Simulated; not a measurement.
Molecular dynamics of ClF2GeH3O

input.yaml

```yaml
crystal:
  periodic: [false, false, false]
  atoms:
    - { symbol: Ge, position_ang: [0.061367, 0.120381, -0.003628] }
    - { symbol: O, position_ang: [-0.02259, 0.035053, 1.964989] }
    - { symbol: H, position_ang: [-0.932844, -0.012053, 2.31923] }
    - { symbol: F, position_ang: [1.640815, -0.020167, -0.736537] }
    - { symbol: Cl, position_ang: [-1.398316, 1.407231, -0.955112] }
    - { symbol: H, position_ang: [-0.495676, -1.31113, -0.223821] }
    - { symbol: F, position_ang: [0.845837, 1.787019, 0.917373] }
    - { symbol: H, position_ang: [0.436507, 1.133365, 1.803807] }
basis:
  gaussian: { orbitals: def2-SVP }
hamiltonian:
  xc: pbe
  dispersion: d4
md:
  timestep: 0.5
  n_steps: 200
  ensemble: nve
  temperature: 300.0
  initial_velocities: maxwell_boltzmann
  seed: 5369
```

Command:

```bash
$ dft run input.yaml --threads 2 --pin off --max-ram 3072MiB --backend cpu --events-out ev --progress --plain --runs-dir out
```

It starts at the highest image of a converged band, a first-order saddle point between two minima.

Output, in part (step lines, the closing report, with atoms numbered from 0):

```
md step     0: t =     0.00 fs  T =   300.0 K  F+E_penalty+E_count = -76535.04100514 eV  E_kin = 0.232668 eV  conserved = -76534.80833715 eV  (29 SCF iters)
md step     1: t =     0.50 fs  T =   297.2 K  F+E_penalty+E_count = -76535.03882373 eV  E_kin = 0.230500 eV  conserved = -76534.80832361 eV  (30 SCF iters)
md step     2: t =     1.00 fs  T =   289.3 K  F+E_penalty+E_count = -76535.03264863 eV  E_kin = 0.224367 eV  conserved = -76534.80828194 eV  (31 SCF iters)
md step     3: t =     1.50 fs  T =   277.1 K  F+E_penalty+E_count = -76535.02313285 eV  E_kin = 0.214914 eV  conserved = -76534.80821887 eV  (30 SCF iters)
md step     4: t =     2.00 fs  T =   261.9 K  F+E_penalty+E_count = -76535.01127169 eV  E_kin = 0.203129 eV  conserved = -76534.80814297 eV  (30 SCF iters)
md step     5: t =     2.50 fs  T =   245.2 K  F+E_penalty+E_count = -76534.99826123 eV  E_kin = 0.190197 eV  conserved = -76534.80806418 eV  (31 SCF iters)
md step     6: t =     3.00 fs  T =   228.7 K  F+E_penalty+E_count = -76534.98533482 eV  E_kin = 0.177342 eV  conserved = -76534.80799332 eV  (30 SCF iters)
md step     7: t =     3.50 fs  T =   213.6 K  F+E_penalty+E_count = -76534.97360573 eV  E_kin = 0.165668 eV  conserved = -76534.80793745 eV  (30 SCF iters)
[... lines left out ...]
Total energy: -76535.40028731 eV, -2812.6240830010 hartree
Atom 0 at     0.150630     0.371113    -0.076604 Å, force    -0.289438    -1.430317    -0.558633 eV/Å
Atom 1 at    -0.166042    -0.391252     2.974177 Å, force    -0.327105    -0.032817     2.086342 eV/Å
Atom 2 at    -0.848200    -0.891254     3.526338 Å, force     0.922089     0.682796    -0.873320 eV/Å
Atom 3 at     1.500198    -0.208185    -1.031215 Å, force    -0.227633     0.190468    -0.205291 eV/Å
Atom 4 at    -1.430771     1.303348    -1.157340 Å, force    -0.211071     0.087144    -0.467605 eV/Å
Atom 5 at    -0.327931    -0.789455     0.761239 Å, force    -0.120088    -0.279685     0.068261 eV/Å
Atom 6 at     0.819003     1.643112     0.801363 Å, force     0.848843     1.384328     1.076048 eV/Å
Atom 7 at     0.326724     0.100494     3.704550 Å, force    -0.595597    -0.601917    -1.125801 eV/Å
Dipole moment:    -0.318771    -0.324047     0.766466 e Å
```

The steps, from the saved trajectory:

| time (fs) | T (K) | potential energy less start (eV) | conserved less start (meV/atom) |
| --- | --- | --- | --- |
| 0 | 300 | 0.000 | 0.00 |
| 3 | 229 | 0.056 | 0.04 |
| 6 | 187 | 0.088 | 0.05 |
| 9 | 214 | 0.067 | 0.02 |
| 12 | 198 | 0.079 | 0.05 |
| 15 | 241 | 0.046 | 0.00 |
| 18 | 205 | 0.074 | 0.09 |
| 21 | 347 | -0.037 | -0.04 |
| 24 | 354 | -0.041 | 0.05 |
| 27 | 432 | -0.102 | -0.01 |
| 30 | 401 | -0.077 | 0.09 |
| 33 | 524 | -0.174 | -0.06 |
| 36 | 499 | -0.154 | 0.07 |
| 39 | 564 | -0.205 | -0.07 |
| 42 | 582 | -0.219 | -0.07 |
| 45 | 538 | -0.184 | 0.08 |
| 48 | 596 | -0.230 | -0.12 |
| 51 | 536 | -0.183 | -0.04 |
| 54 | 494 | -0.150 | 0.08 |
| 57 | 579 | -0.217 | -0.12 |
| 60 | 522 | -0.172 | -0.02 |
| 63 | 494 | -0.150 | 0.07 |
| 66 | 575 | -0.214 | -0.11 |
| 69 | 518 | -0.169 | -0.02 |
| 72 | 465 | -0.127 | 0.07 |
| 75 | 541 | -0.187 | -0.08 |
| 78 | 564 | -0.205 | -0.03 |
| 81 | 553 | -0.196 | 0.06 |
| 84 | 648 | -0.270 | -0.06 |
| 87 | 715 | -0.322 | -0.04 |
| 90 | 709 | -0.316 | 0.04 |
| 93 | 745 | -0.346 | -0.06 |
| 96 | 759 | -0.356 | -0.01 |
| 99 | 769 | -0.363 | 0.03 |

The run went to its last step. The conserved energy stayed within 0.13 meV per atom of its start (net change 0.05 meV per atom), so the integration is sound. The kinetic energy rose, since the run started high on the potential surface and went downhill. It ends in pieces (ClF2GeH + H2O), so much of that is their flight and rotation, not heat. A run of 0.1 ps of so small a system gives no equilibrium averages. The orbitals stay closed-shell, which can raise the energy where a bond breaks towards radicals; this wasn't checked here.

Between its relaxed ends the band would form Ge1–F7, O2–H8 and break Ge1–O2, F7–H8. These pairs go: Ge1–F7 2.06 → 1.68 Å, O2–H8 1.20 → 1.01 Å, Ge1–O2 1.97 → 3.16 Å, F7–H8 1.17 → 3.32 Å. In the last frame they stand as after the step (other bonds may differ from the relaxed reactants and products). It ends as ClF2GeH + H2O. Pairs count as bonded within 1.25 times the sum of covalent radii (0.12 Å more for H–H).

Last frame:

```xyz
8
Properties=species:S:1:pos:R:3
Ge 0.151 0.371 -0.077
O -0.166 -0.391 2.974
H -0.848 -0.891 3.526
F 1.500 -0.208 -1.031
Cl -1.431 1.303 -1.157
H -0.328 -0.789 0.761
F 0.819 1.643 0.801
H 0.327 0.101 3.705
```

Time of the run: 4.8 min on 2 threads of Arm Neoverse V2, with other jobs on the host, peak memory 0.15 GiB.
